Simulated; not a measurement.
The cluster Cs4⁺. Charge 1, multiplicity 2. Geometry PBE/def2-TZVP, basis def2-TZVP.

```xyz
4

Cs    0.8595    2.2415    4.1908
Cs   -2.2122   -0.7214    0.8387
Cs    2.2038    0.7296   -0.8409
Cs   -0.8511   -2.2498   -4.1885
```

```json
{"run": "A", "HOMO (eV)": "-4.62", "LUMO (eV)": "-3.88"}
{"run": "B", "HOMO (eV)": "-4.93", "LUMO (eV)": "-3.84"}
{"run": "C", "HOMO (eV)": "-5.47", "LUMO (eV)": "-3.34"}
{"run": "D", "HOMO (eV)": "-4.86", "LUMO (eV)": "-4.06"}
{"run": "E", "HOMO (eV)": "-4.61", "LUMO (eV)": "-4.31"}
{"run": "F", "HOMO (eV)": "-4.48", "LUMO (eV)": "-4.27"}
```

In the def2 sets Cs takes a core potential; there is no spin–orbit coupling. B3LYP takes the VWN-RPA correlation. The structure comes from a short search, and lower isomers may exist.

HOMO and LUMO are taken over both spins.

Problem. The runs used B3LYP, BLYP, CAM-B3LYP, PBE, PBE0, r2SCAN. Estimate which is which.

Solution. A r2SCAN (0 % exact exchange); B PBE0 (25 % exact exchange); C CAM-B3LYP (range-separated); D B3LYP (20 % exact exchange); E PBE (0 % exact exchange); F BLYP (0 % exact exchange). Exact exchange lowers occupied and raises empty levels; among semilocal functionals meta-GGAs tend to open the gap a little, and such runs are hard to tell apart. The gap grows from 0.21 eV (BLYP) to 2.12 eV (CAM-B3LYP). At r2SCAN/def2-TZVP the charge 1 doublet is spin-contaminated (final ⟨S²⟩ up to 0.89, 0.75 for a pure state).

Wall-clock times with 4 atoms in the input: PBE/def2-TZVP single point, 4.2 s; BLYP/def2-TZVP single point, 5.5 s; B3LYP/def2-TZVP single point, 7 s; CAM-B3LYP/def2-TZVP single point, 7.5 s; PBE0/def2-TZVP single point, 18 s; r2SCAN/def2-TZVP single point, 26 s. They ran on 4 threads of Arm Neoverse V1. This isn't a like-for-like benchmark. The hosts were shared, so the times are rough. The program was a development build.
